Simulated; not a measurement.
A made-up structure of C2H4SSi, closed shell:

```
atom    x (Å)    y (Å)    z (Å)
  C1   0.0436   1.4347  -0.4218
  S2   0.8280   0.3562   0.8166
  C3   0.0851  -1.0584   0.7421
 Si4  -0.7792  -2.5231   0.9412
  H5   0.7514  -1.8815   0.7885
  H6  -1.0122   1.5457  -0.1806
  H7   0.5462   2.4022  -0.3777
  H8   0.1244  -3.1500  -0.1105
```

It is relaxed with PBE-D4/def2-SVP and then PBE0-D4/def2-TZVP. Atoms count as bonded within 1.22 times the sum of their covalent radii (H–H: 0.88 Å). The end point is not checked to be a true minimum.

(1) Does its bonding change? (A judgement: the text doesn't fix the answer.)

## Answers

(1) Computed: Yes. Formed: none; broken: Si4–H5.

Where it ends: The first stage lowers the energy by 2.33 eV in 15 steps. It ends as C₂H₄SSi ([CH2][S][CH][SiH]):
C1  (-0.072, 1.392, -0.053)
S2  (1.038, 0.412, 0.585)
C3  (0.625, -1.196, 0.545)
Si4  (-1.062, -1.872, 0.367)
H5  (1.505, -1.773, 0.821)
H6  (-0.986, 1.032, -0.508)
H7  (0.125, 2.451, 0.037)
H8  (-0.586, -3.320, 0.404)
(Å)

Labels in which every atom is bracketed show which atoms are joined, not bond orders.

For scale, one of the runs: PBE0-D4/def2-TZVP relaxation, 160 basis functions, launched by `dft run in.yaml --threads 2 --pin off --events-out ev --progress --plain --max-ram 4352MiB`. The run took about 71 s on 2 CPU threads of an Arm Neoverse V1 (shared host).
